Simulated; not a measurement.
`C[SiH](C)I` + dimethylamine → `CN(C)[SiH](C)C` + HI  (ligand exchange at the Si–I bond)

Calculated with an electronic-structure code (gas phase, PBE0-D4/def2-TZVP geometries, no zero-point term in ΔE). CBS: MP2 limit from def2 TZ/QZ plus the TZ coupled-cluster correction, frozen cores. DFT in def2-TZVPP. B3LYP here is the variant with VWN-RPA as its local correlation; programs differ in this. HSE06 is defined as in plane-wave codes. def2 core potentials past Kr. For I outer-core shells are correlated without core-valence functions, which leaves a few kJ/mol of doubt a bond. One conformer a species, not always the lowest.

```csv
level,ΔE (kJ/mol),difference from CCSD(T)/CBS
BLYP-D4,40.3,-10.6
PBE0-D4,52.9,2.0
B2PLYP,49.3,-1.6
PBE,57.4,6.5
revPBE,63.1,12.2
B3LYP,51.5,0.6
HSE06,58.5,7.6
BHLYP,50.7,-0.2
MP2/def2-SVP,43.4,-7.5
HF/CBS(def2),56.4,5.5
CCSD(T)/CBS,50.9,0
```

Largest T1 diagnostic among the species: 0.010.

The D4 term adds −8.2 kJ/mol with B3LYP and −5.2 kJ/mol with PBE0; it sums over pairs of atoms, weighted by their polarisabilities, and B3LYP, whose exchange is more repulsive, gets the larger term. Leaving LDA and LC-ωPBE aside and taking each functional with its dispersion term where it has one, the values, not all of them listed here, spread over 14.9 kJ/mol, from CAM-B3LYP-D4 to PBE-QIDH. LDA lies −15.7 kJ/mol from PBE without D4.

CCSD(T)/CBS has its own doubt, a few kJ/mol and more with outer-core shells, so smaller differences from it don't rank the levels.

Wall times of runs on species here (2 to 19 atoms): BLYP-D4/def2-TZVPP single point (4 runs), 0.3 to 7.5 s each on 2 to 4 threads, plus one NVIDIA H100 GPU for one of the runs; PBE0-D4/def2-TZVP vibrational analysis (3 runs), 3.6 s to 2.9 min each on 2 to 4 threads. They ran on AMD EPYC 7R13 or Arm Neoverse V2 (where recorded). Some hosts and some GPUs were shared, so the times are rough. The program was a development build.
